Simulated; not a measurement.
Program: an electronic-structure code.

Input file:

```yaml
crystal:
  periodic: [false, false, false]
  atoms:
    - { symbol: C, position_ang: [-1.335129, -1.746058, 0.461512] }
    - { symbol: B, position_ang: [-0.343162, -0.543336, 0.464201] }
    - { symbol: O, position_ang: [0.909752, -0.379098, 0.909669] }
    - { symbol: Si, position_ang: [0.423297, 1.194891, 0.160046] }
    - { symbol: "N", position_ang: [1.283648, 1.717508, -1.226911] }
    - { symbol: H, position_ang: [-2.279724, -1.47156, 0.961143] }
    - { symbol: H, position_ang: [-0.9071, -2.627078, 0.967471] }
    - { symbol: H, position_ang: [-1.600634, -2.023929, -0.572987] }
    - { symbol: H, position_ang: [0.608223, 2.244698, 1.192703] }
    - { symbol: H, position_ang: [2.098263, 2.320716, -1.169286] }
    - { symbol: H, position_ang: [1.207967, 1.256346, -2.12666] }
magnetization:
  spin_polarized: true
  initial_magnetization: 1
basis:
  gaussian: { orbitals: def2-SVP }
hamiltonian:
  xc: b3lyp
neb:
  order_check: false
  images: 9
  f_tol: 0.05
  max_iterations: 8
  final_atoms:
    - { symbol: C, position_ang: [-0.99141489, -1.20973769, 0.35823987] }
    - { symbol: B, position_ang: [-0.12328862, 0.07409109, 0.69140667] }
    - { symbol: O, position_ang: [0.70693586, 0.09886616, 1.77392355] }
    - { symbol: Si, position_ang: [-0.26227498, 1.85458231, -0.37965727] }
    - { symbol: "N", position_ang: [0.96567863, 1.52426483, -1.55561783] }
    - { symbol: H, position_ang: [-2.06710133, -0.95594956, 0.36772201] }
    - { symbol: H, position_ang: [-0.83932519, -2.05751822, 1.0534235] }
    - { symbol: H, position_ang: [-0.78264763, -1.56895134, -0.66581865] }
    - { symbol: H, position_ang: [0.69799815, -0.72714835, 2.28288716] }
    - { symbol: H, position_ang: [1.19793035, 2.20660102, -2.27346478] }
    - { symbol: H, position_ang: [1.56291065, 0.70399977, -1.63214322] }
  initial_path:
    images:
      - { positions_ang: [[-1.335129, -1.746058, 0.461512], [-0.343162, -0.543336, 0.464201], [0.909752, -0.379098, 0.909669], [0.423297, 1.194891, 0.160046], [1.283648, 1.717508, -1.226911], [-2.279724, -1.47156, 0.961143], [-0.9071, -2.627078, 0.967471], [-1.600634, -2.023929, -0.572987], [0.608223, 2.244698, 1.192703], [2.098263, 2.320716, -1.169286], [1.207967, 1.256346, -2.12666]] }
      - { positions_ang: [[-1.30473156, -1.70975823, 0.42994913], [-0.33777811, -0.51100459, 0.54473498], [0.92710604, -0.28733265, 0.97280721], [0.4449238, 1.23789556, 0.20275991], [1.28508042, 1.65837694, -1.22806803], [-2.27712542, -1.40240915, 0.79859567], [-0.96908351, -2.57789473, 0.97154706], [-1.4397885, -1.98557935, -0.59949089], [0.71699305, 2.05869422, 1.24966952], [1.88178292, 2.3235148, -1.26531045], [1.13802187, 1.13859719, -2.05629309]] }
      - { positions_ang: [[-1.27433413, -1.67345847, 0.39838626], [-0.33239421, -0.47867318, 0.62526896], [0.94446008, -0.19556731, 1.03594541], [0.4665506, 1.28090013, 0.24547381], [1.28651284, 1.59924587, -1.22922506], [-2.27452684, -1.3332583, 0.63604833], [-1.03106702, -2.52871146, 0.97562311], [-1.278943, -1.9472297, -0.62599477], [0.82576311, 1.87269045, 1.30663603], [1.66530284, 2.32631359, -1.3613349], [1.06807673, 1.02084837, -1.98592619]] }
      - { positions_ang: [[-1.24393669, -1.6371587, 0.36682339], [-0.32701032, -0.44634177, 0.70580293], [0.96181412, -0.10380196, 1.09908362], [0.4881774, 1.32390469, 0.28818772], [1.28794525, 1.54011481, -1.23038209], [-2.27192825, -1.26410745, 0.473501], [-1.09305053, -2.47952819, 0.97969917], [-1.11809751, -1.90888005, -0.65249866], [0.93453316, 1.68668667, 1.36360255], [1.44882276, 2.32911239, -1.45735935], [0.9981316, 0.90309956, -1.91555928]] }
      - { positions_ang: [[-1.21353926, -1.60085893, 0.33526052], [-0.32162643, -0.41401036, 0.78633691], [0.97916816, -0.01203662, 1.16222183], [0.50980421, 1.36690925, 0.33090162], [1.28937767, 1.48098374, -1.23153912], [-2.26932967, -1.1949566, 0.31095366], [-1.15503404, -2.43034492, 0.98377522], [-0.95725201, -1.8705304, -0.67900254], [1.04330322, 1.5006829, 1.42056907], [1.23234268, 2.33191118, -1.55338379], [0.92818647, 0.78535075, -1.84519237]] }
      - { positions_ang: [[-1.18314182, -1.56455916, 0.30369765], [-0.31624253, -0.38167894, 0.86687089], [0.9965222, 0.07972873, 1.22536004], [0.53143101, 1.40991381, 0.37361553], [1.29081009, 1.42185268, -1.23269616], [-2.26673109, -1.12580575, 0.14840633], [-1.21701755, -2.38116165, 0.98785128], [-0.79640651, -1.83218075, -0.70550643], [1.15207327, 1.31467912, 1.47753558], [1.01586261, 2.33470998, -1.64940824], [0.85824133, 0.66760194, -1.77482546]] }
      - { positions_ang: [[-1.14479644, -1.49359487, 0.3146061], [-0.27765175, -0.29052494, 0.83177804], [0.93860493, 0.08355621, 1.33507274], [0.37268981, 1.49884751, 0.22296097], [1.2257838, 1.44233511, -1.29728049], [-2.22680514, -1.09183451, 0.19226946], [-1.14147908, -2.31643296, 1.00096572], [-0.79365473, -1.77953487, -0.69756887], [1.06125825, 0.90631363, 1.6386059], [1.05227615, 2.30908819, -1.77421955], [0.9991752, 0.6748815, -1.74628902]] }
      - { positions_ang: [[-1.10645105, -1.42263058, 0.32551454], [-0.23906097, -0.19937093, 0.7966852], [0.88068766, 0.0873837, 1.44478544], [0.21394861, 1.58778121, 0.07230641], [1.16075751, 1.46281754, -1.36186483], [-2.18687919, -1.05786328, 0.2361326], [-1.06594061, -2.25170428, 1.01408017], [-0.79090296, -1.72688899, -0.68963132], [0.97044322, 0.49794813, 1.79967621], [1.0886897, 2.2834664, -1.89903086], [1.14010906, 0.68216107, -1.71775257]] }
      - { positions_ang: [[-1.06810566, -1.35166628, 0.33642298], [-0.20047018, -0.10821692, 0.76159236], [0.8227704, 0.09121119, 1.55449814], [0.05520741, 1.67671491, -0.07834815], [1.09573121, 1.48329997, -1.42644916], [-2.14695324, -1.02389204, 0.27999574], [-0.99040213, -2.18697559, 1.02719461], [-0.78815118, -1.67424311, -0.68169376], [0.8796282, 0.08958264, 1.96074653], [1.12510325, 2.25784461, -2.02384216], [1.28104292, 0.68944064, -1.68921612]] }
      - { positions_ang: [[-1.02976028, -1.28070199, 0.34733143], [-0.1618794, -0.01706292, 0.72649951], [0.76485313, 0.09503867, 1.66421084], [-0.10353378, 1.76564861, -0.22900271], [1.03070492, 1.5037824, -1.4910335], [-2.10702729, -0.9899208, 0.32385888], [-0.91486366, -2.1222469, 1.04030906], [-0.7853994, -1.62159723, -0.67375621], [0.78881317, -0.31878286, 2.12181684], [1.1615168, 2.23222282, -2.14865347], [1.42197678, 0.6967202, -1.66067967]] }
      - { positions_ang: [[-0.99141489, -1.20973769, 0.35823987], [-0.12328862, 0.07409109, 0.69140667], [0.70693586, 0.09886616, 1.77392355], [-0.26227498, 1.85458231, -0.37965727], [0.96567863, 1.52426483, -1.55561783], [-2.06710133, -0.95594956, 0.36772201], [-0.83932519, -2.05751822, 1.0534235], [-0.78264763, -1.56895134, -0.66581865], [0.69799815, -0.72714835, 2.28288716], [1.19793035, 2.20660102, -2.27346478], [1.56291065, 0.70399977, -1.63214322]] }
```

Launched with:

```bash
$ dft run input.yaml --threads 2 --pin off --max-ram 3072MiB --backend cpu --events-out ev --progress --plain --runs-dir out
```

Does this input run?

The program refused the input.

```
Error: a molecule whose nuclei and cores have a total charge of 46 cannot have a net charge of 0 together with 1 unpaired electrons
```

The B3LYP/def2-SVP path search behind this (11 atoms in its input) lasted 0.03 s of wall time on 2 threads of Arm Neoverse V2. The host was shared, and the program was a development build.
